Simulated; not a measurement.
Computed with an electronic-structure code on PBE0-D4/def2-TZVP structures; ΔE is electronic, products minus reactants. CCSD(T)/CBS adds triple-zeta CCSD(T) − MP2 to the extrapolated MP2 energy (def2 sets, frozen cores). This one scheme is used for every species. Functionals use def2-TZVPP. B3LYP here is the variant with VWN-RPA as its local correlation; programs differ in this. Scalar relativity is left out up to krypton. Each species was taken in one conformer, which may not be the lowest.

Reaction (formal exchange of groups at a Zn–C bond): `C[CH2][Zn][CH2]C` + CH₄ → `C[CH2][Zn][CH3]` + `CC`

`C[CH2][Zn][CH2]C`:

```xyz
15

C     2.576   -0.321   -0.717
C     1.305   -0.568   -1.530
Zn   -0.375   -0.192   -0.599
C    -2.055    0.185    0.333
C    -1.910    0.661    1.779
H     2.609   -0.936    0.187
H     3.482   -0.548   -1.289
H     2.658    0.721   -0.393
H     1.276   -1.610   -1.869
H     1.325    0.035   -2.446
H    -2.670   -0.723    0.299
H    -2.605    0.931   -0.252
H    -1.334    1.588    1.848
H    -2.882    0.855    2.247
H    -1.399   -0.077    2.403
```

CH₄:

```xyz
5

C     0.000    0.000    0.000
H    -0.848   -0.673    0.126
H    -0.184    0.923    0.549
H     0.130    0.226   -1.058
H     0.902   -0.477    0.383
```

`C[CH2][Zn][CH3]`:

Cartesian coordinates in Å:
```
C -1.929 0.837 -0.185
C -1.004 0.187 0.843
Zn 0.752 -0.352 0.171
C 2.497 -0.887 -0.500
H -2.140 0.170 -1.026
H -2.896 1.115 0.250
H -1.496 1.749 -0.606
H -0.847 0.869 1.687
H -1.487 -0.699 1.272
H 2.956 -0.087 -1.087
H 2.418 -1.769 -1.141
H 3.176 -1.131 0.322
```

`CC`:

Cartesian coordinates in Å:
```
C 0.213 0.176 -0.707
C -0.213 -0.176 0.707
H 1.050 -0.443 -1.038
H -0.604 0.030 -1.418
H 0.528 1.220 -0.780
H -1.050 0.443 1.038
H 0.604 -0.030 1.418
H -0.528 -1.220 0.780
```

```json
{"level": "BLYP-D4", "ΔE (kJ/mol)": "-9.2"}
{"level": "B97M-V", "ΔE (kJ/mol)": "-12.5"}
{"level": "revPBE", "ΔE (kJ/mol)": "-12.3"}
{"level": "B3LYP", "ΔE (kJ/mol)": "-13.8"}
{"level": "RPA@PBE/def2-TZVPP", "ΔE (kJ/mol)": "-10.8"}
{"level": "CCSD(T)/def2-SVP", "ΔE (kJ/mol)": "-8.0"}
{"level": "HF/def2-TZVPP", "ΔE (kJ/mol)": "-17.8"}
{"level": "MP2/CBS(def2)", "ΔE (kJ/mol)": "-11.0"}
```

What does CCSD(T)/CBS give? (Estimate.)

Computed: -11.7 kJ/mol. The listed levels differ from it by 2.5, -0.8, -0.6, -2.1, 0.9, 3.7, -6.1, 0.7 kJ/mol.

Largest T1 diagnostic among the species: 0.013.

From BLYP to BHLYP (50 % exact exchange), in def2-TZVPP and without D4, ΔE moves by −3.0 kJ/mol. In def2-TZVPP, CCSD(T) changes the Hartree–Fock value by +6.0 kJ/mol (the triples alone add +1.3 kJ/mol) and MP2 changes it by +6.7 kJ/mol. Leaving LDA and LC-ωPBE aside and taking each functional with its dispersion term where it has one, the values, not all of them listed here, spread over 4.2 kJ/mol, from PBE-QIDH to BLYP-D4.

CCSD(T)/CBS has its own doubt, a few kJ/mol, so smaller differences from it don't rank the levels.

Wall-clock times of runs on species here (5 to 15 atoms): CCSD(T)/def2-SVP single point (2 runs), 0.2 to 0.5 s each on 2 threads; BLYP-D4/def2-TZVPP single point (4 runs), 0.25 to 8.6 s each on 2 threads, plus one NVIDIA H100 GPU for one of the runs; CCSD(T)/def2-TZVPP single point (2 runs), 0.55 to 6 s each on 2 threads; B97M-V/def2-TZVPP single point (4 runs), 1 to 24 s each on 2 threads, plus one NVIDIA H100 GPU for one of the runs; PBE0-D4/def2-TZVP relaxation (4 runs), 0.85 to 17 s each on 2 threads, plus one NVIDIA H100 GPU for 2 of the runs; PBE0-D4/def2-TZVP vibrational analysis (4 runs), 1.7 s to 2 min each on 2 threads, plus one NVIDIA H100 GPU for 2 of the runs. The processor was AMD EPYC 7R13 (where recorded). Some hosts and some GPUs were shared with other jobs. The program was a development build.
